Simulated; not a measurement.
Species: U4+. Configuration: [Hg] 5f2 6p5.5 6f0.5 (fractional occupations, a model configuration). Calculated with a radial shooting solver on a logarithmic mesh with Libxc functionals: scalar-relativistic Kohn-Sham, SCAN, spin-polarised, spherical densities, finite nucleus; open shells are filled with parallel spins first (spin-orbit coupling, left out, can overturn this in heavy ions); meta-GGA in the generalised Kohn-Sham scheme; Fermi nuclear charge, rms radius 5.8571 fm.

Local quantities along the radius. ELF = 1/(1 + alpha^2) is the electron localisation function; alpha = (tau - tau_W)/tau_unif compares the Pauli kinetic energy density with that of the uniform gas (summed over spins). tau is taken from the large components.

```
   r/bohr * ELF (the largest magnitude, 0.999, reaches the edge; | marks zero)
 0.001427 |                                                      *
 0.001674 |                                                      *
 0.001965 |                                                      *
 0.002306 |                                                      *
 0.002706 |                                                      *
 0.003175 |                                                      *
 0.003726 |                                                      *
 0.004373 |                                                      *
 0.005132 |                                                      *
 0.006022 |                                                     *
 0.007067 |                                                    *
 0.008293 |                                                   *
 0.009732 |                                               *
  0.01142 |                                        *
   0.0134 |                               *
  0.01573 |                      *
  0.01846 |                  *
  0.02166 |                   *
  0.02542 |                        *
  0.02983 |                                *
    0.035 |                                      *
  0.04108 |                                        *
   0.0482 |                                     *
  0.05657 |                              *
  0.06638 |                     *
   0.0779 |                  *
  0.09069 |                        *
   0.1064 |                                 *
   0.1249 |                                      *
   0.1466 |                                  *
    0.172 |                      *
   0.2018 |                *
   0.2369 |                       *
   0.2779 |                                   *
   0.3262 |                                       *
   0.3828 |                                  *
   0.4492 |                      *
   0.5271 |                *
   0.6186 |                        *
   0.7259 |                                  *
   0.8519 |                                 *
   0.9997 |                        *
    1.173 |                    *
    1.377 |                        *
    1.616 |                                *
    1.896 |                                   *
    2.225 |                           *
    2.611 |        *
    3.064 |*
    3.595 *
    4.219 |*
    4.951 *
    5.811 *
    6.819 *
    8.002 *
     9.39 *
```

On this mesh the ELF has minima near r = 0.018, 0.078, 0.20, 0.53, 1.2 bohr, which separate the shells, and maxima near 0.041 (0.75), 0.12 (0.71), 0.33 (0.72), 0.73 (0.64), 1.9 (0.65).

Run time: the calculation behind this took 0.49 s of wall time on one thread (processor not recorded).
